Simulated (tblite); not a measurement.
Compound: C3H6ClO2Si (doublet state).
Geometry (GFN2-xTB, Å), atoms numbered from 1 in this order:
```xyz
13
C3H6ClO2Si angstrom
Cl    -1.151    1.099   -1.760
C     -1.195    0.114   -0.050
C     -0.579    0.943    0.926
O      0.742    1.043    1.028
Si     1.767    0.178    0.051
O      0.901   -1.067   -0.531
C     -0.482   -1.189   -0.366
H     -2.263   -0.021    0.085
H     -1.134    1.685    1.480
H      2.763   -0.317    0.983
H      2.189    1.041   -1.039
H     -0.886   -1.622   -1.287
H     -0.677   -1.887    0.462
```

All values are computed: GFN2-xTB (tblite) harmonic vibrations without scaling, gas phase. This tight-binding method is rough: wavenumbers can miss measured ones by several per cent, in bad cases by 10 to 20. Modes of hydrogen on silicon can be 10 to 20 % off. One conformer, not necessarily the lowest. Open shells enter through the occupations alone, without spin polarisation, and single modes of such species can be off by tens of per cent.

Harmonic wavenumbers (cm⁻¹): 58.0, 95.3, 168.9, 255.6, 281.1, 338.9, 392.8, 451.6, 521.7, 589.5, 610.3, 694.5, 715.9, 779.3, 797.7, 805.6, 912.8, 983.1, 1039.0, 1081.1, 1154.7, 1210.0, 1241.1, 1291.1, 1318.8, 1412.3, 1461.3, 2345.3, 2380.4, 2875.9, 2939.9, 3031.0, 3071.1.

A = 2842, B = 1516, C = 1393 MHz; mass 136.983 u (most abundant isotopes); point group C1, symmetry number 1; spin multiplicity 2.

What is the zero-point energy?

½Σν̃ = 18653 cm⁻¹ = 53.33 kcal/mol.

Entropy at 298.15 K, 1 bar (ideal gas, RRHO, classical rotation)?

Translation 40.68, rotation 28.37, vibration 20.07, spin (R ln 2) 1.38: S = 90.5 cal/(mol K).

And Cp and H(298.15 K) − H(0)?

Cp = 31.16 cal/(mol K), of which vibrations give 23.21 (their classical limit is 33 R = 65.6); H(298.15 K) − H(0) = 5.68 kcal/mol without the zero-point energy, 3.31 from vibrations.

What must be added to the electronic energy to get the Gibbs energy at 298.15 K and 1 bar?

ZPE + [H(298.15 K) − H(0)] − T·S = 53.33 + 5.68 − 26.98 = 32.03 kcal/mol.

Blend soft modes into free rotors: weight 1/[1 + (100 cm⁻¹/ν̃)⁴] for the oscillator and the rest for a rotor with moment μB/(μ + B), μ = h/(8π²ν), B = 10⁻⁴⁴ kg m². What vibrational entropy results?

18.71 cal/(mol K) in place of 20.07, which changes −T·S at 298.15 K by +0.41 kcal/mol.

How do the functions run with temperature in this model?

```csv
T (K),S (cal/(mol K)),Cp (cal/(mol K)),H − H(0) (kcal/mol),G − H(0) (kcal/mol),ln q(vib)
50,58.0,11.1,0.46,-2.44,0.28
100,66.9,14.9,1.11,-5.58,1.01
373.15,98.1,36.6,8.22,-28.38,5.93
500,109.9,43.9,13.35,-41.58,8.34
750,129.6,53.3,25.61,-71.61,12.91
1000,145.8,59.1,39.73,-106.10,17.11
```

q(vib) and H(0) count from the zero-point level.

Hindered rotation and anharmonicity are outside this model. Other conformers, if any are populated, would add a mixing term that is left out. The structure is chiral; the term R ln 2 for an equal mix with its mirror image is left out.

The run took 0.35 s wall on Arm Neoverse V2, one thread, no GPU, shared host with 96 logical CPUs at a one-minute load of 26. This covers the Hessian and the dipole derivatives.
